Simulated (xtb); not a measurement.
C₄H₁₁O₂ (SMILES COCC[OH+]C), charge +1, singlet, at a GFN2-xTB geometry; xtb with GFN2-xTB with ALPB(water).

A correct input:

Here is a job for xtb.
```
$ xtb mol.xyz --gfn 2 --chrg 1 --uhf 0 --alpb water --json

# file mol.xyz
17

C     -2.15155968    -1.05435310    -0.18700047
O     -1.03706568    -0.60282853     0.56491278
C     -0.74096859     0.75977972     0.44396047
C      0.32326333     1.03534935    -0.63017207
O      1.64623900     0.69231972    -0.08650531
C      1.87356508    -0.73366169     0.08883428
H     -3.06051875    -0.52494889     0.10758144
H     -2.25908821    -2.11062448     0.04540578
H     -1.99283928    -0.93152040    -1.26253072
H     -0.35610810     1.09864137     1.41167953
H     -1.63596451     1.34445172     0.20391310
H      0.35300515     2.09951916    -0.86576621
H      0.13060297     0.44812033    -1.53217384
H      2.34477065     1.05032971    -0.67154185
H      2.80548219    -0.85117473     0.63889335
H      1.04210989    -1.13125798     0.67311258
H      1.92936068    -1.25015116    -0.86956641
```

It converges to -21.92010 Eh.

Edit:
```diff
 # file mol.xyz
-17
+18
+H     2.80548219   -0.85117473    0.63889335
```

### Question
What happens when this is run?

### Answer
The line of atom 15 was pasted twice. The program stops before any SCF cycle: `-1- Found *very* short distance of  0.000E+00 for H15-H16`.

Edit:
```diff
 17
-
```

### Question
What happens when this is run?

### Answer
The XYZ file lacks its comment line. The program stops before any SCF cycle: `-1- Error: Atom number missmatch in xyz file`.

Edit:
```diff
-H      0.13060297     0.44812033    -1.53217384
+H     0.23656617    0.77109629   -1.03607287
```

### Question
Predict the outcome of the edited job.

### Answer
Atom 13 was placed far too close to atom 4. The run ends without an error, but with the wrong result: -20.81850 Eh against -21.92010 Eh for the correct input (691.3 kcal/mol). Signs: gap 8.05 eV in place of 8.24 eV; gradient norm 5.623 Eh/bohr in place of 0.020 Eh/bohr.

Edit:
```diff
-C     -2.15155968    -1.05435310    -0.18700047
-O     -1.03706568    -0.60282853     0.56491278
-C     -0.74096859     0.75977972     0.44396047
-C      0.32326333     1.03534935    -0.63017207
-O      1.64623900     0.69231972    -0.08650531
-C      1.87356508    -0.73366169     0.08883428
-H     -3.06051875    -0.52494889     0.10758144
-H     -2.25908821    -2.11062448     0.04540578
-H     -1.99283928    -0.93152040    -1.26253072
-H     -0.35610810     1.09864137     1.41167953
-H     -1.63596451     1.34445172     0.20391310
-H      0.35300515     2.09951916    -0.86576621
-H      0.13060297     0.44812033    -1.53217384
-H      2.34477065     1.05032971    -0.67154185
-H      2.80548219    -0.85117473     0.63889335
-H      1.04210989    -1.13125798     0.67311258
-H      1.92936068    -1.25015116    -0.86956641
+C    -4.06585854   -1.99243860   -0.35337967
+O    -1.95977011   -1.13918082    1.06753044
+C    -1.40022770    1.43577559    0.83896370
+C     0.61087916    1.95652671   -1.19085262
+O     3.11094085    1.30829466   -0.16347134
+C     3.54052488   -1.38641966    0.16787246
+H    -5.78354224   -0.99200963    0.20329946
+H    -4.26905801   -3.98850222    0.08580449
+H    -3.76592045   -1.76031844   -2.38583728
+H    -0.67294678    2.07613130    2.66768769
+H    -3.09152487    2.54064554    0.38533991
+H     0.66708305    3.96751621   -1.63606102
+H     0.24680384    0.84682469   -2.89538893
+H     4.43097435    1.98483549   -1.26903018
+H     5.30159299   -1.60848712    1.20733345
+H     1.96930228   -2.13776776    1.27199843
+H     3.64596328   -2.36244331   -1.64324236
```

### Question
What happens when this is run?

### Answer
Coordinates in bohr were typed where the program reads ångström. The run ends without an error, but with the wrong result: -19.71235 Eh against -21.92010 Eh for the correct input (2.21 Eh). Signs: gap 0.20 eV in place of 8.24 eV; gradient norm 0.204 Eh/bohr in place of 0.020 Eh/bohr.
